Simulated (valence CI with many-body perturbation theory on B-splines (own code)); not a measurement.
Valence orbitals of Fm LXXVIII

Calculated by valence CI with perturbative core correlation (CI+MBPT): five valence electrons over a frozen Dirac-Fock core [Ar], a basis of 7 s, 7 p, 8 d, 6 f, 4 g, 1 h functions for each j, with the one-electron correlation potential Σ1 (screened to all orders), the two-electron term Σ2, the three-electron term Σ3, Breit, model QED; selected single and double excitations, second order for the rest (own B-spline code, finite nucleus).

No measured spectrum was set against this ion. As an estimate, large intervals hold to a few tenths of a per cent, small ones and those within an open d or f shell to about a per cent. Only levels of the ground parity were solved; by the run's estimate the other parity begins above the list, which can be wrong where configurations are misplaced.

These are the spectroscopic orbitals of the CI (the correlating ones are not listed), shaped by the core and the other valence electrons. h is the expectation value of the core's Dirac-Fock operator, without the valence repulsion; Σ1 is computed up to l = 3 at one energy for each symmetry, that of its lowest orbital but kept below the first core excitation, so for empty shells it is not the orbital's own correlation shift; Breit and QED include the response of the core.

```csv
Orbital,h (hartree),Σ1 (cm⁻¹),Breit (cm⁻¹),QED (cm⁻¹),⟨r⟩ (bohr)
4s1/2,-260.36,-9821,55132,43561,0.2425
5s1/2,-159.56,-3712,26164,21362,0.3963
6s1/2,-107.67,-1852,14151,11897,0.5893
4p1/2,-255.12,-12001,87443,7611,0.2360
5p1/2,-156.96,-4389,42431,3785,0.3915
6p1/2,-106.21,-2181,22871,2124,0.5863
4p3/2,-232.79,-9882,40627,8804,0.2607
5p3/2,-146.03,-3910,20475,4500,0.4223
6p3/2,-100.06,-1997,13418,2570,0.6234
3d3/2,-414.95,-23826,99433,-4879,0.1139
4d3/2,-226.25,-12247,38384,-1141,0.2424
5d3/2,-142.83,-4824,18934,-458,0.4080
3d5/2,-403.28,-18148,53822,735,0.1189
4d5/2,-221.63,-10831,20987,884,0.2486
5d5/2,-140.5,-4156,10355,536,0.4157
4f5/2,-216.02,-29598,7644,-1485,0.2179
5f5/2,-137.89,-11395,3389,-702,0.3875
4f7/2,-214.21,-20096,1935,-435,0.2209
5f7/2,-136.93,-7821,1075,-168,0.3910
5g7/2,-135.4,,726,-246,0.3466
5g9/2,-134.91,,47.4,27.0,0.3486
```

Among the shells of the start configuration 3d5, Σ1 is largest in size for 3d3/2, where it is 0.026 % of h.

Lowest root of each symmetry, sizes in configuration state functions:

| J | Parity | Roots | Reference | Variational | Second order | Change by selected CI (cm⁻¹) | Change by second order (cm⁻¹) |
| --- | --- | --- | --- | --- | --- | --- | --- |
| 1/2 | even | 1 | 39 | 13077 | 6462 | -27432 | -7 |
| 3/2 | even | 2 | 67 | 22592 | 57679 | -24910 | -8 |
| 5/2 | even | 3 | 81 | 23290 | 66768 | -25855 | -17 |
| 7/2 | even | 2 | 72 | 23064 | 24544 | -23982 | -37 |
| 9/2 | even | 1 | 56 | 22544 | 21479 | -24853 | -25 |
| 11/2 | even | 1 | 35 | 20521 | 15733 | -23249 | -11 |

Run time: the run behind this took 75 s (wall time) on one thread of Arm Neoverse V1. The host was shared with other jobs, which can slow a run.
